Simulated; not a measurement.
Someone proposes this structure and relaxes it. Cl5Si2 (intended: SMILES Cl[Si](Cl)[Si](Cl)(Cl)Cl), torsions set: Cl1-Si2-Si4-Cl5 = 0 deg.

```xyz
7

Cl     1.9212    -1.9300    -0.8073
Si     1.3274    -0.0045    -0.5679
Cl     2.5429     0.8184     0.8367
Si    -0.9137     0.1520    -0.0001
Cl    -2.0808    -1.4965     0.2139
Cl    -1.0092     1.1648     1.7518
Cl    -1.7879     1.2959    -1.4270
```
Charge 0, spin multiplicity 2.

**Question.** What does the optimisation end at, by PBE0/def2-TZVP, unrestricted as run?

**Answer.** After 8 energy evaluations the energy has fallen by 2.15 kcal/mol and the intended bonds are there. The end point (Cs): probably a shallow saddle point (22i cm⁻¹; another run reaches a lower structure with the same bonds). The set torsions now read -1°.

Final geometry:
Bond lengths (Å): Cl1–Si2 2.049, Si2–Cl3 2.049, Si2–Si4 2.372, Si4–Cl5 2.035, Si4–Cl6 2.035, Si4–Cl7 2.039; angles (°): Cl1–Si2–Cl3 109.4, Cl1–Si2–Si4 109.7, Cl3–Si2–Si4 109.7, Si2–Si4–Cl5 111.3, Si2–Si4–Cl6 111.3, Si2–Si4–Cl7 107.6, Cl5–Si4–Cl6 109.5, Cl5–Si4–Cl7 108.6, Cl6–Si4–Cl7 108.5.

Another start of this set ends 1.28 kcal/mol lower at this level (same bonds; that end against this one: another conformation, Cl–Si–Si–Cl torsions 60/61/179° against 1/120/121°; Cs). At the end point <S²> = 0.75. Bonds are judged by distance (1.2 times the sum of covalent radii, 1.32 for bridging hydrogen, 1.5 where pieces are held stiffly; atoms across a flat four-ring of two O, N, S or halogen bridges, and doubly bridged s-block atoms, are not joined).
